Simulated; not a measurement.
Input:

Input:
```yaml
crystal:
  periodic: [false, false, false]
  atoms:
    - {symbol: Sn, position_ang: [-0.00000000, -0.00000000, -0.99765710]}
    - {symbol: Br, position_ang: [0.00000000, 0.00000000, 1.42522443]}
basis:
  gaussian:
    orbitals: def2-TZVP
hamiltonian:
  xc: {name: PBE}
total_charge: 1
relax: {f_tol: 0.003, max_steps: 100}
```

Which total energy does the run end on?

-2787.85540 Eh (PBE/def2-TZVP). The basis has 98 functions.
